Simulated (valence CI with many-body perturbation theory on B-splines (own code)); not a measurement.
# Bh⁸⁴⁺: what the settings do

Calculated by configuration interaction combined with many-body perturbation theory (CI+MBPT): five valence electrons over a frozen Dirac-Fock core [Ar], radial functions for each j: 6 s, 6 p, 5 d, 5 f, 1 g, with the one-electron correlation potential Σ1 (screened to all orders), the two-electron term Σ2, the three-electron term Σ3, Breit, model QED; selected single and double excitations, second order for the rest, scaled by the run's own slope (own B-spline code, finite nucleus).

The last digits are not significant, and no measured levels were compared; by estimate large intervals hold to a few tenths of a per cent, small ones and those within an open d or f shell to about a per cent. The list stops below the first excitations out of the core. Only levels of the ground parity were solved; by the run's estimate the other parity begins above the list, which can be wrong where configurations are misplaced.

The reference run has the lowest level (3d3/2^4 3d5/2) J=5/2 and an ionisation energy of 11978.8 eV. Its largest variational space holds 10000 state functions.

Levels are named by their leading jj configuration (3d3/2^4 stands for four electrons in 3d with j = 3/2), which in mixed levels can hold well under half, so a name can repeat and another be missing.

Changed runs:
A. scale of Σ1 1 → 0
B. natural orbitals for correlation on → off
C. selection threshold (hartree) 2e-08 → 1e-06
D. scale of Σ1 1 → -1 (bad on purpose)

Excitation energies of the reference run in cm⁻¹, and shifts in cm⁻¹:

| Level | Reference | A | B | C | D |
| --- | --- | --- | --- | --- | --- |
| (3d3/2^3 3d5/2^2) J=5/2 | 3087510 | -7047 | -1778 | +36 | -14096 |
| (3d3/2^3 3d5/2^2) J=11/2 | 3201270 | -7031 | -1633 | +293 | -14062 |
| (3d3/2^3 3d5/2^2) J=7/2 | 3212320 | -7052 | -1179 | +44 | -14106 |
| (3d3/2^3 3d5/2^2) J=3/2 | 3257380 | -7079 | -626 | +134 | -14160 |
| (3d3/2^3 3d5/2^2) J=9/2 | 3298540 | -7068 | -628 | +204 | -14137 |
| Ionisation energy (eV) | 11978.8 | -2.1 | -0.6 | +0.0063 | -4.1 |

Run times: 5 timed runs behind this needed 12 to 19 s of wall time each (median 14 s), on one thread of Intel Xeon 6975P-C (Granite Rapids). The hosts were shared with other jobs, which can slow a run.
